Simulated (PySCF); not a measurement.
Gas-phase reaction: 2 TiCl3NH2 + 2 NH + Cl2 ⇌ 2 TiCl4.NH3 + N2

Computed with PySCF and rigid-rotor harmonic-oscillator thermochemistry at 1 bar. † marks an energy on the PBE0/def2-TZVP geometry and frequencies. MP2 freezes the core. Open shells (unrestricted): NH (multiplicity 3); the rest are closed-shell singlets. Adducts (TiCl4.NH3) have no counterpoise correction, and HF, PBE, BLYP, B3LYP and PBE0 lack dispersion. TiCl3NH2, TiCl4.NH3: computed as isolated molecules; such fragments, hydroxides, amides, oligomers or adducts are transient or little studied in the gas. MP2 isn't extrapolated to the basis-set limit.

HF/def2-TZVP† gives ΔH°(298 K) = -811 kJ.

**Question.** What do PBE0/def2-SVP†, PBE/def2-TZVP†, MP2/def2-SVP† give?

**Answer.** PBE0/def2-SVP†: -1138 kJ; PBE/def2-TZVP†: -1120 kJ; MP2/def2-SVP†: -1233 kJ. For scale, ΔH°(298 K) is -811 kJ at this level, -1136 kJ at ωB97M-V/def2-TZVP†, and runs from -1273 to -811 kJ over the 17 levels computed.
